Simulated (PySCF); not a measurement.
ECD: `C[Si@H]1[AsH]CC[C@@H]1F`, C$_{4}$H$_{10}$AsFSi

Geometry:
| atom | x (Å) | y (Å) | z (Å) |
| --- | --- | --- | --- |
| C1 | 2.472 | 0.306 | 0.217 |
| Si2 | 0.910 | -0.762 | 0.449 |
| As3 | -0.623 | 0.008 | 2.040 |
| C4 | -1.965 | 0.120 | 0.574 |
| C5 | -1.329 | 0.427 | -0.778 |
| C6 | -0.242 | -0.586 | -1.096 |
| F7 | -0.840 | -1.827 | -1.308 |
| H8 | 3.071 | 0.280 | 1.122 |
| H9 | 2.219 | 1.344 | 0.017 |
| H10 | 3.090 | -0.051 | -0.600 |
| H11 | 1.273 | -2.187 | 0.528 |
| H12 | -0.139 | 1.432 | 1.853 |
| H13 | -2.729 | 0.865 | 0.815 |
| H14 | -2.470 | -0.850 | 0.522 |
| H15 | -2.095 | 0.414 | -1.560 |
| H16 | -0.872 | 1.421 | -0.768 |
| H17 | 0.260 | -0.341 | -2.037 |

Computed, not measured: PySCF, TDDFT B3LYP/def2-SVPD circular dichroism and optical rotation, one conformer, gas phase. Geometry: GFN2-xTB.

The calculation is non-relativistic, which matters for the atoms heavier than Zn. States above about 6.8 eV lie in this functional's continuum (it starts at minus the energy of the highest occupied orbital, well below the true ionisation energy for most functionals) and depend on the basis.

(1) Assign R or S to each stereocentre.

(2) Which excitations and rotatory strengths does the calculation give?

## Answers

(1) Si2 R, C6 R.

(2) Rotatory strengths R in 10⁻⁴⁰ esu² cm², velocity form and length form (origin at the centre of mass); f in length form.
| state | E (eV) | λ (nm) | f | R (velocity) | R (length) | main |
| --- | --- | --- | --- | --- | --- | --- |
| 1 | 5.54 | 224 | 0.004 | -0.2 | -0.2 | HOMO→LUMO 0.98 |
| 2 | 6.15 | 201 | 0.062 | +0.7 | +1.9 | HOMO→LUMO+1 0.87 |
| 3 | 6.45 | 192 | 0.053 | +5.8 | +5.5 | HOMO→LUMO+2 0.73, HOMO→LUMO+3 0.13 |
| 4 | 6.58 | 188 | 0.063 | -1.1 | -1.1 | HOMO→LUMO+3 0.66, HOMO→LUMO+2 0.15 |
| 5 | 6.65 | 187 | 0.010 | +7.2 | +6.4 | HOMO−1→LUMO 0.88 |
| 6 | 6.91 | 179 | 0.025 | -20.1 | -20.0 | HOMO→LUMO+4 0.74, HOMO−2→LUMO 0.12 |
| 7 | 7.12 | 174 | 0.026 | -26.4 | -25.4 | HOMO−2→LUMO 0.60, HOMO−1→LUMO+1 0.15 |
| 8 | 7.21 | 172 | 0.008 | -2.8 | -2.7 | HOMO→LUMO+5 0.51, HOMO−1→LUMO+1 0.46 |
| 9 | 7.23 | 171 | 0.042 | -2.1 | -1.2 | HOMO→LUMO+5 0.34, HOMO−1→LUMO+1 0.33 |
| 10 | 7.30 | 170 | 0.011 | +27.5 | +26.4 | HOMO−1→LUMO+2 0.81 |
| 11 | 7.41 | 167 | 0.014 | -0.8 | -1.0 | HOMO−1→LUMO+3 0.67, HOMO→LUMO+6 0.21 |
| 12 | 7.45 | 166 | 0.055 | -16.2 | -17.5 | HOMO→LUMO+6 0.61, HOMO−1→LUMO+3 0.15 |

Among the states computed, the strongest CD band (largest |R|) is state 10. The largest dissymmetry factor in size, g = 4R/(D+G), with D and G the electric and magnetic dipole strengths, is +0.027 for state 10 (velocity form, f = 0.011), among bands with |R| over 0.5. The mirror image has the same energies and oscillator strengths and all R with the opposite sign.

Cost: the PySCF run behind this (17 atoms in its input) took 3.5 min on one thread of Arm Neoverse N1, with a peak memory of 1.1 GiB. The host was shared with other jobs, which can slow a run.
